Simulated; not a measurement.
Values are calculated unless marked as measured or tabulated.
All-electron atom: the fluorine ion F4+ in 1s1.5 2s2 2p1.5 (fractional occupations, a model configuration).

Level of theory: scalar-relativistic Kohn-Sham, exchange-only r2SCAN, spin-polarised, spherical densities, finite nucleus; open shells are filled with parallel spins first; meta-GGA in the generalised Kohn-Sham scheme; Fermi nuclear charge, rms radius 2.8976 fm (a radial shooting solver on a logarithmic mesh with Libxc functionals).

Energy parts (eV):
part                 energy
total             -2161.774
kinetic            2165.757
electron-nucleus  -4741.368
Hartree             591.377
exchange           -177.540

Orbitals (lengths in bohr, moments of r in powers of bohr; <r^-3> diverges for s and p1/2):
| orbital | occ. | eigenvalue (eV) | <1/r> | <r^2> | <r^-3> |
|---|---|---|---|---|---|
| 1s up | 1 | -829.4532 | 8.792 | 0.03992 | - |
| 1s down | 0.5 | -805.8182 | 8.763 | 0.04018 | - |
| 2s up | 1 | -124.9851 | 1.816 | 0.7657 | - |
| 2s down | 1 | -117.0308 | 1.749 | 0.8125 | - |
| 2p up | 1.5 | -106.7509 | 1.748 | 0.6583 | 15.92 |
| 2p down | 0 | -97.2570 | 1.667 | 0.7281 | 14.09 |

The highest occupied level is 2p up at -106.75 eV. The spin density at the nucleus is 116.9 e/bohr^3 (1s 115.2, 2s 1.7). Spin moment in Bohr magnetons: 2. The density falls to 0.001 e/bohr^3 at r = 2.05 bohr. Summed over all electrons, <r^2> = 2.626 bohr^2, which gives a Langevin (diamagnetic) susceptibility term of -2.08 x 10^-6 cm^3/mol. The electron density at the nucleus is 378.6 e/bohr^3 (large components only).

Time and hardware: the calculation behind this took 0.06 s of wall time on one thread (processor not recorded).
